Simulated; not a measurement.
The same ligand exchange along the group B, Al, Ga.

Isolated molecules relaxed with PBE0-D4/def2-TZVP; ΔE leaves out vibrations. CCSD(T)/CBS adds triple-zeta CCSD(T) − MP2 to the extrapolated MP2 energy (def2 sets, frozen cores). Functionals use def2-TZVPP. For Ga, Se outer-core shells are correlated without core-valence functions, which leaves a few kJ/mol of doubt a bond. Scalar relativity is left out up to krypton. One conformer a species, not always the lowest.

```tsv
reaction	B2PLYP (kcal/mol)	ωB97M-V (kcal/mol)	CCSD(T)/CBS(def2) (kcal/mol)
`B[SiH2]CC` + H₂Se → `B[SeH]` + `CC[SiH3]`	-29.3	-28.3	-28.8
`CC[SiH2][AlH2]` + H₂Se → `[AlH2][SeH]` + `CC[SiH3]`	-32.3	-32.1	-31.7
`CC[SiH2][GaH2]` + H₂Se → `[GaH2][SeH]` + `CC[SiH3]`	-26.4	-25.1	-25.3
```

Largest T1 diagnostic: 0.013, for `B[SeH]`.

Wall times of runs on species here: PBE0-D4/def2-TZVP vibrational analysis (7 runs), 4.5 s to 2.2 min each. They ran on 2 to 4 threads of various AMD EPYC, Arm Neoverse and Intel Xeon processors (where recorded). Some shared hosts; development build.
